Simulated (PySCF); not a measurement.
# Telling isomers of C₄H₁₁N₃Si₂ apart by NMR

No solvent model, one computed conformer, no relativistic terms, one averaged value for each set of equivalent atoms. GFN2-xTB structure; σ from GIAO-PBE0/pcSseg-1; PySCF 2.14.

References, each an isolated molecule treated in the same way: 1H and 13C vs TMS. Where no couplings were computed, multiplicities follow the n + 1 count of equivalent neighbours, and m marks all less simple cases (inequivalent or close neighbours, rings, F or P nearby). Shifts are as computed. Against solution values, carbons near 30 ppm lie about +3 ppm off and those near 130 ppm about +5 ppm. Of 1211 compounds with measured shifts, 218 miss one by over three times the rms of a fit or turn the order of signals round; such compounds aren't used in these exercises.

(1) Tabulate the signals of `C[SiH](C)n1ncc([SiH3])n1`, `C[SiH](C)n1nncc1[SiH3]` and their relative energies.

(2) What is the quickest way to tell C[SiH](C)n1ncc([SiH3])n1 from C[SiH](C)n1nncc1[SiH3]?

Results:

(1) 
```json
{"SMILES": "C[SiH](C)n1ncc([SiH3])n1", "carbon types": "1×C 1×CH 2×CH3", "δC": "149.6, 141.1, -1.4", "δH": "8.09 (s, 1H), 5.57 (sept, 1H), 4.56 (s, 3H), 0.61 (d, 6H)", "E rel. (kcal/mol)": "0.0"}
{"SMILES": "C[SiH](C)n1nncc1[SiH3]", "carbon types": "1×C 1×CH 2×CH3", "δC": "147.5, 133.4, -0.4", "δH": "7.98 (s, 1H), 5.66 (sept, 1H), 4.61 (s, 3H), 0.64 (d, 6H)", "E rel. (kcal/mol)": "3.5"}
```

Energies are electronic energies at PBE0/pcSseg-1 on these geometries, without zero-point or thermal terms, each for the one conformer computed, which needn't be the lowest.

(2) Both give the same number of carbon signals, with the same numbers of each carbon type, so the positions decide. The first has a substituted aromatic carbon next to a ring nitrogen (C) at 141.1 ppm, the second a substituted aromatic carbon next to a ring nitrogen (C) at 133.4 ppm. Their most deshielded carbons lie at 149.6 and 147.5 ppm.

Run times: of two timed runs behind this (PBE0/pcSseg-1 NMR shielding; inputs of 20 atoms), the shorter needed 1.9 min of wall time and the longer 2 min, on one thread (processor not recorded).
